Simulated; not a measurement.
No+, 101 electrons, occupied as [Rn] 5f14 7s1. Method: scalar-relativistic Kohn-Sham, r2SCAN, spin-polarised, spherical densities, finite nucleus; open shells are filled with parallel spins first (spin-orbit coupling, left out, can overturn this in heavy ions); meta-GGA in the generalised Kohn-Sham scheme; Fermi nuclear charge, rms radius 5.9 fm (estimated from 0.836 A^(1/3) + 0.57 fm); computed with a radial shooting solver on a logarithmic mesh with Libxc functionals.

Local quantities along the radius. ELF = 1/(1 + alpha^2) is the electron localisation function; alpha = (tau - tau_W)/tau_unif compares the Pauli kinetic energy density with that of the uniform gas (summed over spins). tau is taken from the large components.

```
   r/bohr * ELF (the largest magnitude, 1, reaches the edge; | marks zero)
0.0007957 |                                                      *
0.0009263 |                                                      *
 0.001087 |                                                      *
 0.001276 |                                                      *
 0.001497 |                                                      *
 0.001757 |                                                      *
 0.002062 |                                                      *
 0.002419 |                                                      *
 0.002816 |                                                      *
 0.003305 |                                                      *
 0.003879 |                                                      *
 0.004552 |                                                     *
 0.005341 |                                                     *
 0.006268 |                                                    *
 0.007356 |                                                 *
 0.008563 |                                             *
  0.01005 |                                     *
  0.01179 |                            *
  0.01384 |                    *
  0.01624 |                 *
  0.01906 |                    *
  0.02236 |                          *
  0.02604 |                                 *
  0.03055 |                                       *
  0.03585 |                                        *
  0.04208 |                                     *
  0.04938 |                             *
  0.05794 |                    *
    0.068 |                   *
  0.07916 |                         *
   0.0929 |                                  *
    0.109 |                                      *
   0.1279 |                                 *
   0.1501 |                      *
   0.1762 |                 *
   0.2067 |                         *
   0.2407 |                                   *
   0.2824 |                                      *
   0.3315 |                                *
    0.389 |                   *
   0.4565 |                *
   0.5357 |                           *
   0.6286 |                                  *
   0.7318 |                                *
   0.8588 |                           *
    1.008 |                        *
    1.183 |                         *
    1.388 |                           *
    1.629 |                          *
    1.911 |                    *
    2.225 |             *
    2.611 |       *
    3.064 |       *
    3.596 |                *
     4.22 |                             *
    4.952 |                                       *
    5.811 |                                          *
    6.765 |                                          *
    7.939 |                                     *
    9.316 |                        *
```

On this mesh the ELF has minima near r = 0.016, 0.068, 0.18, 0.46, 1.0, 2.6 bohr, which separate the shells, and maxima near 0.036 (0.75), 0.11 (0.70), 0.28 (0.71), 0.63 (0.64), 1.4 (0.51), 5.8 (0.79).

Self-consistent cycle (total energy in hartree, residual of the potential): 1: -36527.20159, 2e+01; 2: -36543.27494, 9e+00; 3: -36545.67637, 2e+00; 4: -36545.64846, 7e-01; 5: -36545.78818, 1e-01; 6: -36545.85579, 3e-02; 7: -36545.85827, 3e-03; 8: -36545.85851, 9e-04; 9: -36545.85851, 8e-04; 10: -36545.85851, 5e-05; 11: -36545.85851, 3e-05; 12: -36545.85851, 1e-06.

Cost: the run behind this needed 0.32 s of wall time on one thread of Arm Neoverse V2. The host was shared with other jobs, which can slow a run.
